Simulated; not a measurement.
Cu, charge +2, doublet (a state made from the parent by changing its charge; the spin is typed, not shown lowest).

The input:
Input:
```yaml
crystal:
  periodic: [false, false, false]
  atoms:
    - {symbol: Cu, position_ang: [0.00000000, 0.00000000, 0.00000000]}
basis:
  gaussian:
    orbitals: cc-pVDZ
hamiltonian:
  xc: cam_b3lyp
total_charge: 2
magnetization: {spin_polarized: false, initial_magnetization: 1}
```

### Question
What is the computed total energy (unnamed code with CAM-B3LYP/cc-pVDZ)?

### Answer
-1639.5791 Eh

### Question
Give the number of basis functions at the level CAM-B3LYP/cc-pVDZ.

### Answer
43

### Question
Roughly what does it cost on one core?

### Answer
very roughly 18 core-seconds.
